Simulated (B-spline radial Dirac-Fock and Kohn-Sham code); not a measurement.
# Ionisation of each subshell: Rf⁹⁶⁺

System: Rf⁹⁶⁺ in the configuration [He] 2s2 2p4 (predicted ground configuration); nuclear rms radius 5.9532 fm (A = 267).

Input of the calculation (task.json; shells as n, l, electrons):

```json
{"items": [{
  "Z": 104,
  "q": 96,
  "cfg": [[1, 0, 2], [2, 0, 2], [2, 1, 4]],
  "A": 267,
  "rrms": 5.9532,
  "do": ["binding"]
}]}
```

Launch: `python xray_run.py task.json out`

Level of theory: Dirac-Fock energy differences between relaxed states, corrected for Breit and QED terms; a radial atomic solver. Electron correlation is not included. Energies are counted from the vacuum level.

All terms are in eV, carry their sign (relaxation lowers the binding energy) and add up to the binding energy; ⟨r⟩ is the mean radius of the orbital in the initial state.

```
subshell  −ε (Koopmans)  relaxation    Gaunt  retardation  self-energy  vacuum polarisation  binding energy  ⟨r⟩ (bohr)
      1s       170489.3      -24.92  -705.06        47.01      -580.52               176.64        169402.4       0.011
      2s        42398.7       -2.70   -89.95         6.65      -109.38                32.79         42236.1       0.045
      2p        36716.3       -2.91  -103.77        20.52       -15.03                 1.96         36617.1       0.047
```

For the deepest level, K (1s), the Breit terms make up -0.388 % of the binding energy, QED -0.238 % and orbital relaxation -0.015 %.

Going to the tabulated ground configuration of the next ion removes an electron from L2,3 (2p), computed at 36617.1 eV. NIST lists 34100 ± 400 eV as the ionisation energy of this species (theoretical), -2517.10 eV from the computed value. Where a p, d or f shell is open in either ion the computed value averages over both j values and all terms, while the table refers to the lowest levels; that difference holds spin-orbit splitting (largest in heavy or highly charged ions), term energies where several electrons share open shells, and correlation, and it can reach 10 % or more.
